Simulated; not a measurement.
Question: The nobelium ion No99+, 3 electrons, occupied as [He] 2s1 (the NIST ground configuration). All-electron calculation, scalar-relativistic Kohn-Sham, PBEsol, spin-polarised, spherical densities, finite nucleus; open shells are filled with parallel spins first (spin-orbit coupling, left out, can overturn this in heavy ions); Fermi nuclear charge, rms radius 5.9 fm (estimated from 0.836 A^(1/3) + 0.57 fm). Program: a radial shooting solver on a logarithmic mesh with Libxc functionals. Some entries of the table are withheld. Estimate them.

orbital  occ.  eigenvalue (Ry)  r(max) (bohr)  <r^2> (bohr^2)
1s up       1        -12151.40       0.006621             (1)
1s down     1        -12147.99       0.006623             (2)
2s up       1        -3126.876        0.03994        0.002643
2s down     0        -3115.543        0.03992        0.002644

Answer: 
(1) 1s up <r^2> (bohr^2): 0.0001912
(2) 1s down <r^2> (bohr^2): 0.0001911

Time and hardware: the calculation behind this took 0.05 s of wall time on one thread (processor not recorded).
